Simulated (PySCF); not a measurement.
Calculated NMR data

Relativity neglected, equivalent nuclei averaged, a single conformation, no solvent. Shielding tensors at PBE0/pcSseg-1 (GIAO); structure optimised with GFN2-xTB; PySCF.

Scale: TMS for 1H (31.72 ppm) and 13C (186.93 ppm) (reference shieldings calculated alike). Where no couplings were computed, multiplicities follow the n + 1 count of equivalent neighbours, and m marks all less simple cases (inequivalent or close neighbours, rings, F or P nearby). Shifts are as computed. Against solution values, carbons near 30 ppm lie about +3 ppm off and those near 130 ppm about +5 ppm. Of 1211 compounds with measured shifts, 218 miss one by over three times the rms of a fit or turn the order of signals round; such compounds aren't used in these exercises.

Compound 1 (C$_{10}$H$_{8}$N$_{2}$). 1H NMR (600 MHz, computed): δ 9.10 (d, 1H), 8.42 (d, 1H), 8.28 (m, 1H), 8.21 (m, 1H), 7.98 (m, 1H), 7.89 (m, 1H), 7.77 (d, 1H), 7.55 (m, 1H). 13C{1H} NMR (computed): δ 164.3, 154.4, 152.9, 142.3, 140.7, 133.1, 133.1, 127.7, 127.2, 125.9. Structure: SMILES C12=NC=CC=C1C=CC=C2N=C.

Compound 2 (C$_{10}$H$_{8}$N$_{2}$). 1H NMR (600 MHz, computed): δ 9.74 (s, 1H), 9.67 (d, 1H), 7.89 (m, 2H), 7.88 (m, 2H), 7.83 (m, 1H), 7.50 (d, 1H). 13C{1H} NMR (computed): δ 155.7, 154.1, 143.5, 143.1, 135.3, 135.2, 133.8, 127.5. Structure: SMILES c1ccc(-c2ccnnc2)cc1.

Cost: of two timed runs behind this (PBE0/pcSseg-1 NMR shielding; inputs of 20 atoms), the shorter took 63 s of wall time and the longer 77 s, on one thread of Arm Neoverse V1 (where recorded). Some hosts were shared, so the times are rough.
